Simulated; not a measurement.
Input (CCSD(T)/aug-cc-pVDZ):

Input:
```yaml
crystal:
  periodic: [false, false, false]
  atoms:
    - {symbol: F, position_ang: [1.00312475, -0.21259832, 1.66046507]}
    - {symbol: C, position_ang: [0.82365139, -0.30798279, 0.44756352]}
    - {symbol: C, position_ang: [-0.29770210, 0.08564303, -0.33800353]}
    - {symbol: F, position_ang: [-0.23531034, 1.15498915, -1.00873377]}
    - {symbol: F, position_ang: [-1.11844727, -0.79416432, -0.72477130]}
basis:
  gaussian:
    orbitals: aug-cc-pVDZ
total_charge: 1
magnetization: {spin_polarized: false}
correlation: {method: ccsd_t, electrons: outside_noble_gas}
output: {forces: true}
```

Output:

```
Functional definition: HF
integrals: 0.19 GiB planned
1107 factors; integrals over basis functions are off by at most 5.4e-4 eV
mean field: 0.39 GiB planned
mean field evaluation 1: about -10161.6742 eV, gradient 4.9e1 eV
mean field evaluation 2: about -10161.7575 eV, gradient 4.9e1 eV
mean field evaluation 4: about -10166.0381 eV, gradient 4.0e0 eV
mean field evaluation 8: about -10166.1163 eV, gradient 5.8e-1 eV
mean field evaluation 16: about -10166.1185 eV, gradient 1.6e-6 eV
mean field evaluation 32: about -10153.1505 eV, gradient 4.2e1 eV
mean field -10166.11853839 eV, -373.5979654431 hartree, gradient 1.6e-6 eV, S^2 0.000000; 1 other end points of the search recorded, 0 dependent functions left out; unrestricted orbitals would lower it
5 core orbitals not correlated
reference -10166.11853839 eV, -373.5979654431 hartree; 14, 14 occupied and 96, 96 virtual orbitals, 1107 factors
densities: 0.94 GiB planned
second order -22.53941449 eV of doubles, -0.00000000 eV of singles
coupled cluster: 0.63 GiB planned
cycle   1  -22.19192857 eV  change    3.5e-1 eV  update   1.5e-1
cycle   2  -22.86420854 eV  change   -6.7e-1 eV  update   5.0e-2
cycle   3  -23.06740932 eV  change   -2.0e-1 eV  update   3.0e-2
cycle   4  -23.05448496 eV  change    1.3e-2 eV  update   8.9e-3
cycle   5  -23.04260699 eV  change    1.2e-2 eV  update   4.5e-3
cycle   6  -23.04630422 eV  change   -3.7e-3 eV  update   1.7e-3
cycle   7  -23.04698708 eV  change   -6.8e-4 eV  update   1.0e-3
cycle   8  -23.04607595 eV  change    9.1e-4 eV  update   3.8e-4
cycle   9  -23.04635587 eV  change   -2.8e-4 eV  update   2.0e-4
cycle  10  -23.04639691 eV  change   -4.1e-5 eV  update   5.9e-5
cycle  11  -23.04636201 eV  change    3.5e-5 eV  update   2.6e-5
cycle  12  -23.04638100 eV  change   -1.9e-5 eV  update   9.2e-6
cycle  13  -23.04637722 eV  change    3.8e-6 eV  update   4.0e-6
cycle  14  -23.04637640 eV  change    8.2e-7 eV  update   1.6e-6
coupled cluster: 0.64 GiB planned
perturbative correction -0.81780497 eV, -0.0300537782 hartree
the calculation of the forces begins
Total energy: -10189.98271976 eV, -374.4749579327 hartree
Atom 0 at     1.003125    -0.212598     1.660465 Å, force     0.148448     0.105477     1.185690 eV/Å
Atom 1 at     0.823651    -0.307983     0.447564 Å, force     0.631484    -0.396341    -0.756591 eV/Å
Atom 2 at    -0.297702     0.085643    -0.338004 Å, force    -0.251846     0.196825     0.567779 eV/Å
Atom 3 at    -0.235310     1.154989    -1.008734 Å, force     0.123153     0.901593    -0.622937 eV/Å
Atom 4 at    -1.118447    -0.794164    -0.724771 Å, force    -0.651239    -0.807554    -0.373940 eV/Å
Dipole moment:     0.165294    -0.040002     0.239496 e Å
```
